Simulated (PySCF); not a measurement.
## Basis-set dependence of population analyses: `[BH3-][N+]#CCC#N`

Species: C3H5BN2.
Atom-mapped SMILES: `[BH3-:1][N+:2]#[C:3][CH2:4][C:5]#[N:6]` (hydrogens: H7, H8, H9 on B1; H10, H11 on C4)

PBE0 throughout (PySCF), one geometry, spherical d and f functions. Geometry: PBE0-D3(BJ)/def2-SVP; no solvent, vibrations or thermal averaging. Atoms taken as equivalent share a column and are averaged. The first 7 of 8 kinds of atom are listed.

Mulliken charges (e):

| basis | functions | B1 | N2 | C3 | C4 | C5 | N6 | H7/H8/H9 |
| --- | --- | --- | --- | --- | --- | --- | --- | --- |
| STO-3G | 35 | -0.038 | -0.104 | +0.192 | -0.159 | +0.097 | -0.144 | -0.061 |
| 6-31G | 64 | -0.048 | -0.213 | +0.239 | -0.392 | +0.179 | -0.240 | -0.039 |
| pcSseg-0 | 64 | -0.114 | -0.345 | +0.117 | -0.176 | +0.092 | -0.305 | +0.008 |
| 6-31G* | 94 | -0.205 | -0.166 | +0.344 | -0.466 | +0.283 | -0.311 | -0.026 |
| cc-pVDZ | 109 | -0.264 | +0.089 | +0.089 | +0.035 | -0.039 | -0.092 | -0.042 |
| def2-SVP | 109 | -0.219 | +0.236 | -0.155 | +0.159 | -0.210 | +0.022 | -0.040 |
| aug-cc-pVDZ | 183 | -1.548 | -0.323 | +0.247 | +0.397 | -0.006 | -0.276 | +0.454 |
| 6-311+G(2d,p) | 192 | -0.210 | +0.117 | +0.194 | -0.514 | +0.267 | -0.251 | -0.022 |
| def2-TZVP | 216 | -0.350 | +0.254 | -0.132 | +0.009 | -0.223 | +0.033 | +0.001 |
| cc-pVTZ | 250 | -0.361 | +0.243 | -0.022 | -0.126 | -0.073 | -0.019 | +0.001 |
| IGLO-III | 260 | -0.024 | -0.279 | +0.336 | -0.121 | +0.159 | -0.261 | -0.071 |

IAO charges (e):

| basis | functions | B1 | N2 | C3 | C4 | C5 | N6 | H7/H8/H9 |
| --- | --- | --- | --- | --- | --- | --- | --- | --- |
| STO-3G | 35 | -0.324 | +0.062 | +0.178 | -0.300 | +0.089 | -0.112 | -0.004 |
| 6-31G | 64 | -0.400 | +0.063 | +0.192 | -0.316 | +0.129 | -0.177 | +0.015 |
| pcSseg-0 | 64 | -0.418 | +0.068 | +0.197 | -0.316 | +0.129 | -0.175 | +0.018 |
| 6-31G* | 94 | -0.382 | +0.064 | +0.197 | -0.311 | +0.135 | -0.180 | +0.008 |
| cc-pVDZ | 109 | -0.410 | +0.073 | +0.195 | -0.314 | +0.130 | -0.174 | +0.015 |
| def2-SVP | 109 | -0.404 | +0.077 | +0.199 | -0.312 | +0.129 | -0.173 | +0.011 |
| aug-cc-pVDZ | 183 | -0.410 | +0.073 | +0.196 | -0.317 | +0.138 | -0.187 | +0.014 |
| 6-311+G(2d,p) | 192 | -0.409 | +0.070 | +0.199 | -0.320 | +0.140 | -0.188 | +0.014 |
| def2-TZVP | 216 | -0.408 | +0.070 | +0.199 | -0.319 | +0.139 | -0.187 | +0.014 |
| cc-pVTZ | 250 | -0.409 | +0.070 | +0.200 | -0.320 | +0.138 | -0.185 | +0.014 |
| IGLO-III | 260 | -0.409 | +0.070 | +0.199 | -0.321 | +0.140 | -0.188 | +0.014 |

Hirshfeld charges (e):

| basis | functions | B1 | N2 | C3 | C4 | C5 | N6 | H7/H8/H9 |
| --- | --- | --- | --- | --- | --- | --- | --- | --- |
| STO-3G | 35 | -0.056 | +0.043 | +0.121 | +0.088 | +0.047 | -0.130 | -0.087 |
| 6-31G | 64 | -0.091 | +0.032 | +0.149 | +0.031 | +0.080 | -0.169 | -0.078 |
| pcSseg-0 | 64 | -0.097 | +0.050 | +0.160 | +0.026 | +0.081 | -0.165 | -0.084 |
| 6-31G* | 94 | -0.090 | +0.026 | +0.152 | +0.030 | +0.087 | -0.178 | -0.078 |
| cc-pVDZ | 109 | -0.093 | +0.035 | +0.161 | +0.015 | +0.086 | -0.168 | -0.081 |
| def2-SVP | 109 | -0.099 | +0.036 | +0.168 | +0.010 | +0.093 | -0.174 | -0.080 |
| aug-cc-pVDZ | 183 | -0.084 | +0.008 | +0.165 | +0.004 | +0.095 | -0.178 | -0.076 |
| 6-311+G(2d,p) | 192 | -0.076 | +0.003 | +0.165 | +0.009 | +0.094 | -0.180 | -0.077 |
| def2-TZVP | 216 | -0.085 | +0.011 | +0.167 | +0.006 | +0.095 | -0.179 | -0.077 |
| cc-pVTZ | 250 | -0.087 | +0.016 | +0.169 | +0.006 | +0.095 | -0.178 | -0.079 |
| IGLO-III | 260 | -0.085 | +0.008 | +0.166 | +0.004 | +0.095 | -0.179 | -0.076 |

ESP-fitted charges (e):

```json
{"basis": "STO-3G", "functions": "35", "B1": "-0.354", "N2": "+0.010", "C3": "+0.406", "C4": "-0.651", "C5": "+0.499", "N6": "-0.374", "H7/H8/H9": "-0.012"}
{"basis": "6-31G", "functions": "64", "B1": "-0.217", "N2": "-0.076", "C3": "+0.436", "C4": "-0.633", "C5": "+0.530", "N6": "-0.444", "H7/H8/H9": "-0.044"}
{"basis": "pcSseg-0", "functions": "64", "B1": "-0.177", "N2": "-0.153", "C3": "+0.537", "C4": "-0.776", "C5": "+0.593", "N6": "-0.474", "H7/H8/H9": "-0.050"}
{"basis": "6-31G*", "functions": "94", "B1": "-0.238", "N2": "-0.074", "C3": "+0.411", "C4": "-0.560", "C5": "+0.454", "N6": "-0.403", "H7/H8/H9": "-0.035"}
{"basis": "cc-pVDZ", "functions": "109", "B1": "-0.230", "N2": "-0.098", "C3": "+0.416", "C4": "-0.521", "C5": "+0.421", "N6": "-0.384", "H7/H8/H9": "-0.033"}
{"basis": "def2-SVP", "functions": "109", "B1": "-0.262", "N2": "-0.079", "C3": "+0.425", "C4": "-0.555", "C5": "+0.457", "N6": "-0.406", "H7/H8/H9": "-0.028"}
{"basis": "aug-cc-pVDZ", "functions": "183", "B1": "-0.120", "N2": "-0.171", "C3": "+0.473", "C4": "-0.577", "C5": "+0.473", "N6": "-0.424", "H7/H8/H9": "-0.058"}
{"basis": "6-311+G(2d,p)", "functions": "192", "B1": "-0.173", "N2": "-0.147", "C3": "+0.462", "C4": "-0.567", "C5": "+0.462", "N6": "-0.419", "H7/H8/H9": "-0.046"}
{"basis": "def2-TZVP", "functions": "216", "B1": "-0.179", "N2": "-0.141", "C3": "+0.462", "C4": "-0.576", "C5": "+0.466", "N6": "-0.418", "H7/H8/H9": "-0.045"}
{"basis": "cc-pVTZ", "functions": "250", "B1": "-0.163", "N2": "-0.150", "C3": "+0.461", "C4": "-0.559", "C5": "+0.454", "N6": "-0.411", "H7/H8/H9": "-0.048"}
{"basis": "IGLO-III", "functions": "260", "B1": "-0.151", "N2": "-0.155", "C3": "+0.462", "C4": "-0.558", "C5": "+0.461", "N6": "-0.419", "H7/H8/H9": "-0.051"}
```

Problem. Which scheme is steadiest as the basis changes?

Solution. Largest range over the bases for any column: Hirshfeld 0.08 e, IAO 0.09 e, ESP-fitted 0.25 e, Mulliken 1.52 e. Hirshfeld and IAO charges move least and Mulliken charges most, counted in e. Without the minimal STO-3G basis the ranges are Hirshfeld 0.05, IAO 0.04, ESP-fitted 0.25, Mulliken 1.52 e.

Problem. How much do the charges still move between the two largest bases, cc-pVTZ and IGLO-III?

Solution. At most, over all atoms: Mulliken 0.522 e, IAO 0.003 e, Hirshfeld 0.008 e, ESP-fitted 0.012 e.

Problem. What do the same runs give for the total energy, the frontier levels and the dipole moment?

Solution. 
```
        basis  energy (Eh)  HOMO (eV)  LUMO (eV)  μ (D)
       STO-3G    -248.1534      -6.44       1.03   5.63
        6-31G    -251.2266      -7.93      -1.20   5.91
     pcSseg-0    -250.7354      -8.21      -1.59   5.99
       6-31G*    -251.3023      -7.93      -1.23   5.86
      cc-pVDZ    -251.3229      -8.00      -1.28   5.81
     def2-SVP    -251.1207      -8.03      -1.37   5.85
  aug-cc-pVDZ    -251.3333      -8.10      -1.47   5.81
6-311+G(2d,p)    -251.3757      -8.13      -1.50   5.85
    def2-TZVP    -251.3974      -8.11      -1.46   5.86
      cc-pVTZ    -251.3907      -8.10      -1.43   5.85
     IGLO-III    -251.4010      -8.13      -1.49   5.84
```

The dipole is fixed by the density alone, so its range of 0.36 D shows that the density itself changes with the basis, not only its division among atoms.

Cost: 11 timed runs behind this (inputs of 11 atoms) needed 2.2 to 24 s of wall time each (median 7.6 s), on one thread of Arm Neoverse V1 or Arm Neoverse V2. Among them: PBE0/STO-3G NMR shielding, 2.2 s; PBE0/6-31G NMR shielding, 4.4 s; PBE0/def2-SVP NMR shielding, 7.5 s; PBE0/aug-cc-pVDZ NMR shielding, 15 s; PBE0/def2-TZVP NMR shielding, 20 s; PBE0/IGLO-III NMR shielding, 24 s. This isn't a like-for-like benchmark. The hosts were shared with other jobs.
